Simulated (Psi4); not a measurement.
Here is a job for Psi4.
```
memory 2 GB

molecule {
-1 1
  O    -0.02364204   -0.72791359   -0.02410158
  C    -0.11695116    0.72309764    0.02353500
  C     1.27997189   -1.17584587   -0.05346219
  C    -1.53793975    1.16403974   -0.03994654
  H     0.53282928    1.00119920    0.93898760
  H     0.44859738    1.10785920   -0.85183032
  H     1.26753791   -2.27032695   -0.05197351
  H     1.82097837   -0.82845799   -0.95497355
  H     1.85749247   -0.82621646    0.82524896
  H    -1.97405394    1.11319354    0.99190016
  H    -1.51473106    2.25830906   -0.28530416
}

set basis sto-3g

energy('mp2')
print_variables()
```

**Question.** What does this run give for the total energy, MP2 correlation energy, nuclear repulsion energy?

**Answer.** 
The total energy is -190.0293 Eh and the MP2 correlation energy is -0.1822 Eh. The nuclear repulsion energy is 124.9724 Eh.

A gas-phase anion may not be bound at this level; its values then depend on the basis.
